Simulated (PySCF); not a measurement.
Order these species by their calculated properties.

Species are written as SMILES; each is one conformer at its optimised geometry, gas phase, non-relativistic unless stated; the electronic structure was computed with PySCF and density fitting.

The conformers computed, where there is a choice (atom-mapped SMILES and torsion angles):
- `[CH2:1]=[CH:2][C:3]1=[CH:4][CH:5]=[C:6]([CH3:7])[C:8](=[CH2:9])[CH:10]=[CH:11]1`: C1–C2–C3–C4 -169°
- `[F:1][C:2]([F:3])([F:4])[p:5]1[p:6]([SiH3:7])[p:8]1[C:9]([F:10])([F:11])[F:12]`: F1–C2–P5–P6 -167°, P6–P8–C9–F10 -162°
- `[CH2:1]=[C:2]([CH3:3])[C@@H:4]1[CH2:5][c:6]2[cH:7][cH:8][cH:9][cH:10][c:11]21`: C1–C2–C4–C5 -109°
- `[CH2:1]=[CH:2][CH2:3][P@@:4](=[O:5])([OH:6])[C:7]([F:8])([F:9])[F:10]`: C1–C2–C3–P4 112°, C2–C3–P4–O5 63°, C3–P4–C7–F8 -163°, H–O6–P4–C3 -148°
- `[CH3:1][CH2:2][C@@H:3]1[CH2:4][O:5][C:6](=[O:7])[C:8](=[O:9])[O:10]1`: C1–C2–C3–C4 -68°
- `[CH3:1][CH2:2][P@:3](=[O:4])([OH:5])[C:6]([F:7])=[C:8]([F:9])[F:10]`: C1–C2–P3–O4 51°, C2–P3–C6–F7 127°, H–O5–P3–C2 147°

The conformers of `CS[C@@H]1SCC[Si@@H]1C#N` aren't listed.

Problem. Rank by smallest rotational constant, lowest first (GFN2-xTB).
A. `CC[C@@H]1COC(=O)C(=O)O1`
B. `FC(F)(F)p1p([SiH3])p1C(F)(F)F`
C. `FC(F)(F)[P@](O)(CC=C)=O`
D. `C=C(C)[C@@H]1CC2=CC=CC=C21`
E. `C=CC1=CC=C(C)C(=C)C=C1`

Solution. B (0.336 GHz), E (0.587 GHz), D (0.698 GHz), C (0.847 GHz), A (0.920 GHz).

Problem. Rank by HOMO–LUMO gap, highest first (PBE0/pcSseg-1 at GFN2-xTB geometries).
A. `CS[C@@H]1SCC[Si@@H]1C#N`
B. `Cc1oc2ccccc2p1`
C. `C=CC1=CC=C(C)C(=C)C=C1`
D. `C=C(C)[C@@H]1Cc2ccccc21`
E. `C([P@](C(F)(F)F)(O)=O)C=C`

Solution. E (7.51 eV), D (6.56 eV), A (5.81 eV), B (5.18 eV), C (4.00 eV).

Problem. Give the two extremes of that set in kcal/mol.

Solution. `C=CC1=CC=C(C)C(=C)C=C1`: 92 kcal/mol; `C=CC[P@@](=O)(O)C(F)(F)F`: 173 kcal/mol.

Problem. Rank by dipole moment, lowest first (PBE0/pcSseg-1 at GFN2-xTB geometries).
A. `C=CC[P@@](=O)(O)C(F)(F)F`
B. `FC(F)(F)p1p([SiH3])p1C(F)(F)F`
C. `CC[P@](=O)(O)C(F)=C(F)F`
D. `CC[C@@H]1COC(=O)C(=O)O1`
E. `Cc1oc2ccccc2p1`
F. `C=CC1=CC=C(C)C(=C)C=C1`
G. `C=C(C)[C@@H]1Cc2ccccc21`

Solution. G (0.30 D), F (0.64 D), E (1.00 D), B (2.29 D), C (2.51 D), A (2.71 D), D (6.52 D).

Problem. Rank by HOMO energy, highest first (PBE0/pcSseg-1 at GFN2-xTB geometries).
A. `C=C(C)[C@@H]1Cc2ccccc21`
B. `FC(F)(F)P1P([SiH3])P1C(F)(F)F`
C. `CC[C@@H]1COC(=O)C(=O)O1`
D. `CS[C@@H]1SCC[Si@@H]1C#N`
E. `Cc1oc2ccccc2p1`
F. `C=CC1=CC=C(C)C(=C)C=C1`

Solution. F (-5.65 eV), E (-6.34 eV), D (-6.64 eV), A (-6.89 eV), B (-7.86 eV), C (-8.17 eV).

Problem. By how much do the two ends of that ranking differ?

Solution. By 2.52 eV, between `C=CC1=CC=C(C)C(=C)C=C1` and `CC[C@@H]1COC(=O)C(=O)O1`.

Time and hardware: 8 timed runs behind this (PBE0/pcSseg-1 NMR shielding; inputs of 15 to 23 atoms) took 36 s to 1.7 min of wall time each (median 42 s), on one thread of various Arm Neoverse and Intel Xeon processors (where recorded). Some hosts were shared, so the times are rough.
